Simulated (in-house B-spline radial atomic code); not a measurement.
# Bk: [Xe] 4f14 5d9 5f9 6s2 6p6 7s2 8p1 (an excited or competing configuration)

Level of theory: Dirac-Hartree-Fock, average of configuration, Fermi nucleus of rms radius 5.81532 fm; calculated with a B-spline radial code for spherical atoms.

Screening seen three ways: the hydrogenic charge with the same mean radius, Z_r = [3n² - l(l+1)]/(2<r>), the one with the same energy, Z_e = n√(-2ε), and Slater's rules. Values are occupation-weighted means over j. An effective charge above Z reflects the relativistic contraction of the inner shells.

```json
{"shell": "1s", "electrons": "2", "ε (eV)": "-132570", "<r> (bohr)": "0.0126", "Z_r": "119.03", "Z_e": "98.71", "Slater": "96.70"}
{"shell": "2s", "electrons": "2", "ε (eV)": "-25483", "<r> (bohr)": "0.05201", "Z_r": "115.37", "Z_e": "86.56", "Slater": "92.85"}
{"shell": "2p", "electrons": "6", "ε (eV)": "-21260", "<r> (bohr)": "0.04909", "Z_r": "101.84", "Z_e": "79.06", "Slater": "92.85"}
{"shell": "3s", "electrons": "2", "ε (eV)": "-6642.1", "<r> (bohr)": "0.1356", "Z_r": "99.53", "Z_e": "66.28", "Slater": "85.75"}
{"shell": "3p", "electrons": "6", "ε (eV)": "-5450.6", "<r> (bohr)": "0.1401", "Z_r": "89.23", "Z_e": "60.05", "Slater": "85.75"}
{"shell": "3d", "electrons": "10", "ε (eV)": "-4289.6", "<r> (bohr)": "0.1296", "Z_r": "81.03", "Z_e": "53.27", "Slater": "75.85"}
{"shell": "4s", "electrons": "2", "ε (eV)": "-1802.5", "<r> (bohr)": "0.2934", "Z_r": "81.79", "Z_e": "46.04", "Slater": "69.25"}
{"shell": "4p", "electrons": "6", "ε (eV)": "-1402.5", "<r> (bohr)": "0.3153", "Z_r": "72.94", "Z_e": "40.61", "Slater": "69.25"}
{"shell": "4d", "electrons": "10", "ε (eV)": "-965.18", "<r> (bohr)": "0.3292", "Z_r": "63.79", "Z_e": "33.69", "Slater": "57.85"}
{"shell": "4f", "electrons": "14", "ε (eV)": "-543.14", "<r> (bohr)": "0.3212", "Z_r": "56.04", "Z_e": "25.27", "Slater": "46.45"}
{"shell": "5s", "electrons": "2", "ε (eV)": "-434.77", "<r> (bohr)": "0.6047", "Z_r": "62.02", "Z_e": "28.26", "Slater": "39.35"}
{"shell": "5p", "electrons": "6", "ε (eV)": "-303.04", "<r> (bohr)": "0.6761", "Z_r": "53.99", "Z_e": "23.60", "Slater": "39.35"}
{"shell": "5d", "electrons": "9", "ε (eV)": "-153.06", "<r> (bohr)": "0.7898", "Z_r": "43.68", "Z_e": "16.77", "Slater": "26.20"}
{"shell": "6s", "electrons": "2", "ε (eV)": "-75.837", "<r> (bohr)": "1.33", "Z_r": "40.62", "Z_e": "14.17", "Slater": "12.45"}
{"shell": "6p", "electrons": "6", "ε (eV)": "-40.36", "<r> (bohr)": "1.628", "Z_r": "32.56", "Z_e": "10.33", "Slater": "12.45"}
{"shell": "5f", "electrons": "9", "ε (eV)": "-21.415", "<r> (bohr)": "1.14", "Z_r": "27.64", "Z_e": "6.27", "Slater": "17.20"}
{"shell": "7s", "electrons": "2", "ε (eV)": "-10.052", "<r> (bohr)": "3.601", "Z_r": "20.41", "Z_e": "6.02", "Slater": "3.85"}
{"shell": "8p", "electrons": "1", "ε (eV)": "-1.416", "<r> (bohr)": "13.96", "Z_r": "6.81", "Z_e": "2.58", "Slater": "1.30"}
```

The least bound orbital is 8p3/2 at -1.375 eV, and it is also the most diffuse (<r> = 14.35 bohr). The part-filled 5d shell lies below the filled 7s shell in orbital energy.

Spin-orbit splittings of the orbital energies (j = l + 1/2 above j = l - 1/2 when positive): 2p 5002 eV, 3p 1179 eV, 3d 230.1 eV, 4p 319.4 eV, 4d 57.98 eV, 4f 15.58 eV, 5p 80.16 eV, 5d 12.31 eV, 6p 14.33 eV, 5f 1.656 eV, 8p 0.1218 eV.

For the 1s electron the small component carries 14.4 % of the norm, the zero-frequency Breit interaction raises the level by 616.2 eV, self-energy by 435.9 eV, and vacuum polarisation lowers it by 117.9 eV.

The run behind this took 4.9 s (wall time) on one thread (processor not recorded).
